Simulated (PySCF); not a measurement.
Static response to an electric field

Ga(H2O)Et3, C6H17GaO.
Cartesian coordinates in Å at the PBE0-D3(BJ)/def2-SVP level; atoms count from 1:
```
atom  x, y, z in Å
Ga1    0.106    0.042   -0.315
O2    -0.010   -0.040    1.921
H3    -0.288   -0.926    2.186
H4    -0.728    0.546    2.193
C5     2.085    0.051   -0.503
C6     2.782   -1.190    0.045
H7     2.472    0.959   -0.008
H8     2.322    0.180   -1.575
H9     3.878   -1.157   -0.079
H10    2.591   -1.318    1.124
H11    2.431   -2.110   -0.450
C12   -0.912    1.756   -0.460
C13   -0.182    2.985    0.077
H14   -1.896    1.643    0.033
H15   -1.156    1.903   -1.528
H16   -0.764    3.917   -0.031
H17    0.063    2.888    1.150
H18    0.778    3.142   -0.440
C19   -0.911   -1.660   -0.576
C20   -2.341   -1.639   -0.043
H21   -0.343   -2.497   -0.129
H22   -0.921   -1.880   -1.659
H23   -2.878   -2.593   -0.191
H24   -2.379   -1.428    1.042
H25   -2.943   -0.851   -0.525
```

Level: PBE0/def2-SVPD (PySCF), static field, nuclei fixed, core orbitals frozen in the response. The polarisability tensor in these axes (au):

```
x   119.72   0.03  -0.48
y     0.03 119.39   0.23
z    -0.48   0.23  95.76
```

Q: What are the eigenvalues, a third of the trace, and Δα (Δα² = ½Σ(αi − αj)² over the three pairs)?

A: Principal values 95.75, 119.39 and 119.73 au; mean 111.62 au = 16.54 Å³ = 18.40 × 10⁻⁴⁰ C²·m²/J; Δα = 23.82 au (21 % of the mean).

Q: What is the dipole moment, and where does it point?

A: (-1.43, -0.45, 2.33) D, 2.78 D in size, pointing from the negative to the positive side. Measured along this direction, the outermost atoms are H8 at the negative end and H24 at the positive end.

Q: Form Σ f/ω² (atomic units) for the 15 lowest TDDFT singlets, given as eV and f, and set it beside the mean polarisability, which is this sum over all singlets: 4.93, 0.0025; 4.95, 0.0038; 5.90, 0.0243; 5.96, 0.0217; 6.36, 0.0056; 6.40, 0.0116; 6.53, 0.0162; 6.64, 0.0128; 7.07, 0.0054; 7.11, 0.0065; 7.16, 0.0042; 7.19, 0.0127; 7.22, 0.0179; 7.51, 0.0067; 7.56, 0.0097.

A: They add up to 2.85 au, 2.6 % of the 111.62 au; the largest single term is 0.52 au, from the state at 5.90 eV. Terms in order: 0.08, 0.11, 0.52, 0.45, 0.10, 0.21, 0.28, 0.22, 0.08, 0.10, 0.06, 0.18, 0.25, 0.09, 0.13 au. Higher excitations give the rest. The strengths listed sum to 0.162.

Q: What depolarisation ratio follows for Rayleigh scattering of linearly polarised light, taking the static tensor?

A: ρ = 3Δα²/(45ᾱ² + 4Δα²) = 1702.1/(560689 + 2269.5) = 0.00302.

Q: Refractivity n − 1 of an ideal gas of it at 273.15 K and 1 atm, from the electronic α?

A: N = p/kT = 2.6868 × 10¹⁹ cm⁻³, so n − 1 = 2π × N × 16.54 × 10⁻²⁴ cm³ = 2792 × 10⁻⁶ at long wavelengths.

Q: What are the principal values of the traceless quadrupole moment, Θ = ½Σq(3rr − r²1), about the centre of nuclear charge?

A: -8.05, -4.43, 12.48 D·Å. The values depend on the origin, since the dipole doesn't vanish. The electronic extent ⟨r²⟩ about the same centre is 1665 bohr², a root-mean-square distance of 2.25 Å for the 92 electrons.

Q: Estimate the molar refractivity from the static electronic polarisability.

A: Lorentz–Lorenz: R = (4π/3)N_A α = 2.5225 cm³/(mol·Å³) × 16.54 Å³ = 41.7 cm³/mol, in the limit of long wavelengths.

Geometry: PBE0-D3(BJ)/def2-SVP, one conformer, isolated molecule. The calculation is non-relativistic, for gallium too.

Timing: the TDDFT PBE0/def2-SVPD run behind this (25 atoms in its input) took 66 s (wall time) on 2 threads of Intel Xeon 6975P-C, with a peak memory of 2 GiB. The host was shared with other jobs.
